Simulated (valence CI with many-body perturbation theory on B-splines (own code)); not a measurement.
# Ac⁷⁺: electric-dipole lines

Calculated by relativistic CI+MBPT: four valence electrons over a frozen Dirac-Fock core [Xe] 4f14 5d10, radial functions for each j: 11 s, 11 p, 10 d, 8 f, 5 g, 2 h, with the one-electron correlation potential Σ1 (screened to all orders), the two-electron term Σ2, the three-electron term Σ3, Breit, model QED; selected single and double excitations, second order for the rest, scaled by the run's own slope (own B-spline code, finite nucleus).

No measured spectrum was set against this ion. As an estimate, levels hold to about 250 cm⁻¹ or 0.2 % of their energy and the worst to 1 %, as in measured heavy ions of charge 2 to 7; those with d or f electrons hold less well. Among the levels kept, up to 270 cm⁻¹ of a level comes from second order outside the variational space, and about a tenth of that is noise between levels of different J, which matters for small intervals. The list stops below the first excitations out of the core.

Lines 1 to 50 of 538 in falling wavelength, among levels below 416830 cm⁻¹, chosen from the strongest by gf and those to the six lowest levels. Wavelengths and rates use the calculated energies, so an error of 500 cm⁻¹ moves a line at 14310 Å by 7.2 % and its rate by three times that or more. Electric multipoles are in the length gauge, E1 and E2 with the static RPA response of the core. Weak lines are less certain than strong ones. Lines between different terms over intervals too small for the method are left out, as are lines whose strength nearly cancels. Where a level lies close to another of its J and parity, the split of strength between their lines is uncertain. The highest levels of a list are the least certain.

Levels are named by their leading jj configuration (3d3/2^4 stands for four electrons in 3d with j = 3/2), which in mixed levels can hold well under half, so a name can repeat and another be missing. Letters in brackets count levels of one name in rising energy.

```
λ vac (Å)                           Upper                           Lower   A (s⁻¹)  S (a.u.)
    14310              (5f7/2^2 6s^2) J=6      (5f5/2 6s 6p1/2 6p3/2) J=5  1.81e+04  3.40e-01
    11280  (5f7/2 6s 6p1/2 6p3/2) J=5 [c]          (5f5/2 5f7/2 6s^2) J=6  5.72e+04  4.46e-01
    10670          (6s 6p1/2^2 6p3/2) J=2          (5f5/2 6s^2 6p1/2) J=3  1.07e+03  3.22e-03
    10490  (5f5/2 6s 6p1/2 6p3/2) J=4 [c]          (5f5/2 5f7/2 6s^2) J=5  2.32e+04  1.19e-01
    10200  (5f7/2 6s 6p1/2 6p3/2) J=5 [b]              (5f7/2^2 6s^2) J=6  1.72e+04  9.94e-02
     9742  (5f5/2 6s 6p1/2 6p3/2) J=3 [c]              (5f5/2^2 6s^2) J=4  7.38e+04  2.36e-01
     9286  (5f5/2 6s 6p1/2 6p3/2) J=3 [d]              (5f7/2^2 6s^2) J=4  5.76e+04  1.59e-01
     7842  (5f5/2 6s 6p1/2 6p3/2) J=4 [c]              (5f5/2^2 6s^2) J=4  4.56e+04  9.76e-02
     7709  (5f7/2 6s 6p1/2 6p3/2) J=5 [b]          (5f5/2 5f7/2 6s^2) J=5  4.40e+04  1.10e-01
     7650  (5f5/2 6s 6p1/2 6p3/2) J=2 [d]          (5f5/2 5f7/2 6s^2) J=2  8.39e+04  9.27e-02
     7338  (5f7/2 6s 6p1/2 6p3/2) J=2 [b]              (5f5/2^2 6s^2) J=2  1.49e+05  1.46e-01
     6728  (5f5/2 6s 6p1/2 6p3/2) J=4 [d]          (5f5/2 5f7/2 6s^2) J=5  8.71e+04  1.18e-01
     6677  (5f5/2 6s 6p1/2 6p3/2) J=3 [d]          (5f5/2 5f7/2 6s^2) J=4  8.64e+04  8.89e-02
     5783  (5f7/2 6s 6p1/2 6p3/2) J=4 [b]          (5f5/2 5f7/2 6s^2) J=4  2.11e+05  1.81e-01
     5531  (5f5/2 6s 6p1/2 6p3/2) J=4 [d]              (5f5/2^2 6s^2) J=4  1.17e+05  8.76e-02
     5329  (5f7/2 6s 6p1/2 6p3/2) J=3 [b]          (5f5/2 5f7/2 6s^2) J=4  2.46e+05  1.29e-01
     5208  (5f7/2 6s 6p1/2 6p3/2) J=3 [b]          (5f5/2 5f7/2 6s^2) J=3  2.79e+05  1.36e-01
     5198      (6s 6p1/2 6p3/2^2) J=1 [b]          (5f7/2 6s^2 6p3/2) J=2  3.85e+05  8.00e-02
     4871          (6s^2 6p1/2 6d5/2) J=3          (5f7/2 6s^2 6p3/2) J=4  6.42e+05  2.57e-01
     4704          (6s 6p1/2^2 6p3/2) J=1          (5f5/2 6s^2 6p1/2) J=2  1.81e+06  2.80e-01
     4660  (5f7/2 6s 6p1/2 6p3/2) J=4 [b]          (5f5/2 5f7/2 6s^2) J=5  3.04e+05  1.37e-01
     4622  (5f7/2 6s 6p1/2 6p3/2) J=5 [c]              (5f7/2^2 6s^2) J=6  9.86e+04  5.29e-02
     4544      (6s 6p1/2 6p3/2^2) J=1 [a]          (5f5/2 6s^2 6p3/2) J=1  4.43e+05  6.15e-02
     4472  (5f5/2 6s 6p1/2 6p3/2) J=3 [d]              (5f5/2^2 6s^2) J=4  2.95e+05  9.11e-02
     4299  (5f7/2 6s 6p1/2 6p3/2) J=2 [b]          (6s^2 6p1/2 7p1/2) J=1  2.78e+05  5.46e-02
     4184  (5f5/2 6s 6p1/2 6p3/2) J=2 [d]              (5f5/2^2 6s^2) J=2  6.19e+05  1.12e-01
     4138          (6s^2 6p1/2 6d5/2) J=2          (5f5/2 6s^2 6p3/2) J=3  9.68e+05  1.69e-01
     4090          (6s^2 6p1/2 6d5/2) J=3          (5f5/2 6s^2 6p3/2) J=3  3.36e+05  7.94e-02
     4053  (5f7/2 6s 6p1/2 6p3/2) J=4 [b]              (5f5/2^2 6s^2) J=4  1.51e+05  4.46e-02
     4032  (5f7/2 6s 6p1/2 6p3/2) J=5 [c]          (5f5/2 5f7/2 6s^2) J=5  3.48e+05  1.24e-01
     3896      (6s 6p1/2 6p3/2^2) J=1 [a]          (5f5/2 6s^2 6p3/2) J=2  1.45e+06  1.27e-01
     3575          (6s^2 6p1/2 7p1/2) J=0          (6s^2 6p3/2 6d5/2) J=1  1.57e+06  3.54e-02
     3311      (6s 6p1/2 6p3/2^2) J=2 [b]          (5f5/2 6s^2 6p3/2) J=2  3.93e+05  3.53e-02
     3264  (5f5/2 6s 6p1/2 6p3/2) J=3 [e]              (5f5/2^2 6s^2) J=4  1.31e+06  1.57e-01
     3043  (5f5/2 6s 6p1/2 6p3/2) J=2 [c]          (6s^2 6p1/2 7p1/2) J=1  5.87e+05  4.08e-02
     2700          (6s 6p1/2^2 6d5/2) J=3  (5f5/2 6s 6p1/2 6p3/2) J=4 [a]  5.77e+05  3.93e-02
     2692              (5f7/2^2 6s^2) J=4          (6s^2 6p3/2 6d5/2) J=3  4.59e+05  3.98e-02
     2664      (6s 6p1/2 6p3/2^2) J=2 [b]          (5f5/2 6s^2 6p3/2) J=3  6.37e+06  2.97e-01
     2472          (6s^2 6p1/2 7p1/2) J=1          (6s^2 6p3/2 6d3/2) J=1  3.21e+06  7.18e-02
     2096          (6s^2 6p1/2 7p1/2) J=0          (6s^2 6p3/2 6d3/2) J=1  1.05e+07  4.78e-02
     2008          (6s^2 6p1/2 7p3/2) J=2          (6s^2 6p3/2 6d5/2) J=1  3.60e+06  7.20e-02
     1928          (6s^2 6p1/2 7p1/2) J=1             (6s^2 6p1/2 7s) J=1  3.60e+08  3.82e+00
     1888          (6s^2 6p1/2 7p1/2) J=1             (6s^2 6p1/2 7s) J=0  2.00e+08  1.99e+00
     1880          (6s 6p1/2^2 6d5/2) J=2          (6s^2 6p3/2 6d5/2) J=3  2.16e+06  3.54e-02
     1874          (6s 6p1/2^2 6d5/2) J=2          (6s^2 6p3/2 6d5/2) J=1  3.34e+06  5.43e-02
     1810          (6s 6p1/2^2 6d3/2) J=2          (6s^2 6p3/2 6d3/2) J=3  4.12e+06  6.03e-02
     1809          (6s^2 6p3/2 6d5/2) J=2          (5f7/2 6s^2 6p3/2) J=2  1.41e+07  2.07e-01
     1803      (6s 6p1/2 6p3/2^2) J=2 [a]          (5f5/2 6s^2 6p1/2) J=2  1.25e+06  1.81e-02
     1765      (6s 6p1/2 6p3/2^2) J=2 [a]          (5f7/2 6s^2 6p1/2) J=3  4.60e+07  6.24e-01
     1764          (6s 6p1/2^2 6d3/2) J=2          (5f7/2 6s 6p1/2^2) J=3  5.92e+06  8.01e-02
```

Run time: the calculation behind this took 5.6 min of wall time on one thread of Intel Xeon at 2.3 GHz. The host was shared, so the time is rough.
